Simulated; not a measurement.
Reactions of `IC1C[SiH2]O1`.

Isolated molecules relaxed with PBE0-D4/def2-TZVP; ΔE leaves out vibrations. CCSD(T)/CBS is the MP2 limit (def2-TZVPP, def2-QZVPP) plus CCSD(T) − MP2 in def2-TZVPP, frozen cores. This one scheme is used for every species, atoms too. Functionals use def2-TZVPP. Open shells (•) are unrestricted, without spin–orbit coupling. Spin–orbit coupling would lower the free atoms: a little for C, O, Si; strongly for I. def2 core potentials past Kr. For I outer-core shells are correlated without core-valence functions, so the limit isn't a true one: a few kJ/mol of doubt a bond, and 10 to 20 or more in all where bonds break to atoms. One conformer a species, not always the lowest.

```
                                    reaction  PBE-D4 (kJ/mol)  PBE0-D4 (kJ/mol)  CCSD(T)/CBS(def2) (kJ/mol)
             `IC1C[SiH2]O1` → `C=C[SiH](O)I`             -160              -165                        -179
`IC1C[SiH2]O1` → 2 C• + 5 H• + I• + O• + Si•             3680              3610                        3612
    `IC1C[SiH2]O1` → `[SiH3][C@H]1O[C@@H]1I`              176               186                         194
    `IC1C[SiH2]O1` + H₂ → `C1C[SiH2]O1` + HI              -43               -54                         -49
           `IC1C[SiH2]O1` → `OC1(I)C[SiH2]1`              155               165                         174
```

Largest T1 diagnostic: 0.012, for Si•.

Wall times of runs on species here (2 to 10 atoms): CCSD(T)/def2-QZVPP single point (2 runs), 0.15 to 2.6 s each on 2 threads; CCSD(T)/def2-TZVPP single point (7 runs), 0.1 s to 5.3 min each on 2 to 4 threads. They ran on Arm Neoverse V1 or Arm Neoverse V2 (where recorded). Some hosts were shared, and the program was a development build.
